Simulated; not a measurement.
Reactions of `C[SiH](O)[SiH](O)Cl`.

Computed with an electronic-structure code on PBE0-D4/def2-TZVP structures; ΔE is electronic, products minus reactants. CCSD(T)/CBS is the MP2 limit (def2-TZVPP, def2-QZVPP) plus CCSD(T) − MP2 in def2-TZVPP, frozen cores. This one scheme is used for every species. No spin–orbit coupling; open shells (•) take unrestricted orbitals. For Ge outer-core shells are correlated without core-valence functions, which leaves a few kJ/mol of doubt a bond. Scalar relativity is left out up to krypton. One conformer a species, not always the lowest.

```csv
reaction,HF/CBS(def2) (eV),CCSD(T)/CBS(def2) (eV)
`C[Si@@H](O)[Si@H](O)Cl` + `[NH2][GeH2][OH]` → `[OH][GeH2][NH][SiH](O)Cl` + `C[SiH2]O`,-1.26,-1.17
`C[Si@@H](O)[Si@H](O)Cl` + H₂ → `C[SiH](O)[SiH2]O` + HCl,0.80,0.94
`C[Si@@H](O)[Si@H](O)Cl` → `O[SiH2]C[SiH](O)Cl`,-0.46,-0.48
`C[Si@@H](O)[Si@H](O)Cl` + `C=C=S` → `C[SiH](O)[SiH2]O` + `S=C=CCl`,2.13,2.03
`C[Si@@H](O)[Si@H](O)Cl` → `[CH2]` (triplet) + `O[SiH2][SiH](O)Cl`,3.42,5.01
`C[Si@@H](O)[Si@H](O)Cl` → `CO[SiH](Cl)O[SiH3]`,-0.97,-0.48
`C[Si@@H](O)[Si@H](O)Cl` + CH₃OH → `CO[Si@@H](O)[Si@@H](O)Cl` + CH₄,-1.29,-1.14
`C[Si@@H](O)[Si@H](O)Cl` → `O[SiH]Cl`• + `C[SiH]O`•,2.45,3.47
`C[Si@@H](O)[Si@H](O)Cl` + ethylene → `C=C[Si@H](O)[Si@@H](O)Cl` + CH₄,-0.05,-0.09
`C[Si@@H](O)[Si@H](O)Cl` + `C[O][Al]([CH3])[F]` → `CO[Si@@H](O)[Si@@H](O)Cl` + `[CH3][Al]([CH3])[F]`,0.32,0.34
```

Largest T1 diagnostic: 0.017, for `C=C=S`.

Wall times of runs on species here (2 to 14 atoms): PBE0-D4/def2-TZVPP single point (22 runs), 0.05 to 11 s each on 2 to 4 threads, plus one NVIDIA H100 GPU for 6 of the runs; PBE0-D4/def2-TZVP vibrational analysis (14 runs), 0.15 s to 2.6 min each on 2 to 4 threads. They ran on various AMD EPYC and Arm Neoverse processors (where recorded). Some hosts and some GPUs were shared, so the times are rough. The program was a development build.
